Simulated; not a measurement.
Am15+, 80 electrons, occupied as [Hg]. All-electron calculation, scalar-relativistic Kohn-Sham, r2SCAN, spin-polarised, spherical densities, finite nucleus; meta-GGA in the generalised Kohn-Sham scheme; Fermi nuclear charge, rms radius 5.9048 fm. Program: a radial shooting solver on a logarithmic mesh with Libxc functionals.

Radial electron density D(r) = 4 pi r^2 rho(r):

```
   r/bohr * D(r) (the largest magnitude, 189, reaches the edge; | marks zero)
0.0008095 |     *
 0.001071 |       *
 0.001417 |           *
 0.001875 |               *
 0.002481 |                    *
 0.003283 |                          *
 0.004343 |                                *
 0.005747 |                                     *
 0.007604 |                                       *
  0.01006 |                                      *
  0.01331 |                                    *
  0.01761 |                                   *
   0.0233 |                                       *
  0.03083 |                                                 *
   0.0408 |                                                      *
  0.05398 |                                                *
  0.07142 |                                           *
   0.0945 |                                                 *
    0.125 |                                                   *
   0.1654 |                                     *
   0.2189 |                                 *
   0.2896 |                                      *
   0.3832 |                         *
   0.5071 |             *
   0.6709 |           *
   0.8877 |      *
    1.175 | *
    1.554 *
    2.056 *
    2.721 *
```

D(r) has 4 maxima, at r = 0.00804, 0.0405, 0.114, 0.278 bohr, and minima at 0.0164, 0.0714, 0.199 bohr, inside which lie 1.83, 10.82, 30.11 electrons.

Run time: the calculation behind this took 0.26 s of wall time on one thread (processor not recorded).
